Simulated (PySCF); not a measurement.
## [V(CN)5]3-: what the settings change

[V(CN)5]3- holds V(II), d3, at total charge -3. The structure is a PBE0-D3(BJ)/def2-SVP, IEF-PCM water geometry optimised for multiplicity 4; coordination square pyramidal, point group C4v, metal–donor distances 2.12–2.16 Å.

```
11

V     0.0000    0.0000    0.0000
C     2.1483    0.0000   -0.2623
N     3.3085    0.0000   -0.4293
C    -2.1483    0.0000   -0.2623
N    -3.3085    0.0000   -0.4293
C     0.0000   -2.1483   -0.2623
N     0.0000   -3.3085   -0.4293
C     0.0000    2.1483   -0.2623
N     0.0000    3.3085   -0.4293
C     0.0000    0.0000    2.1150
N     0.0000    0.0000    3.2883
```

Method (PySCF 2.14, density fitting): CASSCF(3,5) with orbitals averaged over all microstates of the shell, strongly contracted NEVPT2 on the averaged canonical orbitals; basis x2c-TZVPall on the metal, x2c-SVPall elsewhere; spin-free X2C; IEF-PCM water; spin-orbit coupling by state interaction with the mean-field operator over all roots.

Base run: NEVPT2 ground state 4B1, next 4E at 8164, then 2A1 at 12082 cm⁻¹, B(CASSCF) 752, ζ 150 cm⁻¹, D 0.45 cm⁻¹, g 1.968 1.968 1.989, μeff(300 K) 3.86 μB.

**Question.** What happens with the basis x2c-TZVPall on all atoms?

**Answer.** NEVPT2 ground state 4B1, next 4E at 8502, then 2A1 at 11978 cm⁻¹, B(CASSCF) 755, ζ 150 cm⁻¹, D 0.42 cm⁻¹, g 1.969 1.969 1.988, μeff(300 K) 3.86 μB. It took 68 s against 19 s on a shared host of the same kind.

**Question.** What happens with orbitals averaged over the highest spin alone?

**Answer.** NEVPT2 ground state 4B1, next 4E at 8107, then 2A1 at 12315 cm⁻¹, B(CASSCF) 786, ζ 155 cm⁻¹, D 0.48 cm⁻¹, g 1.966 1.966 1.987, μeff(300 K) 3.86 μB.

An active orbital has only 0.74 squared overlap with the free ion's shell, so the metal shell alone is a small active space here.

Hardware for the timed runs behind this: one thread of Arm Neoverse V1. The machines were shared with other jobs.
